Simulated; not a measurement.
Isolated molecules relaxed with PBE0-D4/def2-TZVP; ΔE leaves out vibrations. CCSD(T)/CBS is the MP2 limit (def2-TZVPP, def2-QZVPP) plus CCSD(T) − MP2 in def2-TZVPP, frozen cores. This one scheme is used for every species. Functionals use def2-TZVPP. B3LYP here is the variant with VWN-RPA as its local correlation; programs differ in this. Each species was taken in one conformer, which may not be the lowest.

Consider the formal exchange of groups at the Si–Si bond: `F[SiH2][SiH2]S` + `C=S` → `F[SiH2]C=S` + `[SiH3]S`.

| level | ΔE (kcal/mol) | difference from CCSD(T)/CBS |
| --- | --- | --- |
| LDA (SPW92) | -1.1 | 1.5 |
| r2SCAN-D4 | -1.8 | 0.8 |
| ωB97X-V | -1.8 | 0.8 |
| PBE-QIDH | -2.3 | 0.3 |
| B3LYP | -2.2 | 0.4 |
| CAM-B3LYP | -2.8 | -0.2 |
| CCSD/def2-SVP | -2.9 | -0.3 |
| CCSD(T)/def2-SVP | -3.0 | -0.4 |
| CCSD(T)/def2-TZVPP | -2.8 | -0.2 |
| SCS-MP2/def2-QZVPP | -4.3 | -1.7 |
| CCSD(T)/CBS | -2.6 | 0 |

Largest T1 diagnostic among the species: 0.016.

Leaving LDA and LC-ωPBE aside and taking each functional with its dispersion term where it has one, the values, not all of them listed here, spread over 3.4 kcal/mol, from ωB97M-V to PBE-D4. LDA lies −0.9 kcal/mol from PBE without D4. From BLYP to BHLYP (50 % exact exchange), in def2-TZVPP and without D4, ΔE moves by −0.9 kcal/mol.

CCSD(T)/CBS has its own doubt, a few kJ/mol and more with outer-core shells, so smaller differences from it don't rank the levels.

Wall-clock times of runs on species here (4 to 9 atoms): CCSD(T)/def2-SVP single point (4 runs), 0.3 to 3.4 s each; r2SCAN-D4/def2-TZVPP single point (4 runs), 1.4 to 7.5 s each; PBE0-D4/def2-TZVP relaxation (4 runs), 3.9 to 61 s each; PBE0-D4/def2-TZVP vibrational analysis (4 runs), 12 s to 2.8 min each. They ran on 2 threads of Arm Neoverse V1 (where recorded). Some hosts were shared with other jobs. The program was a development build.
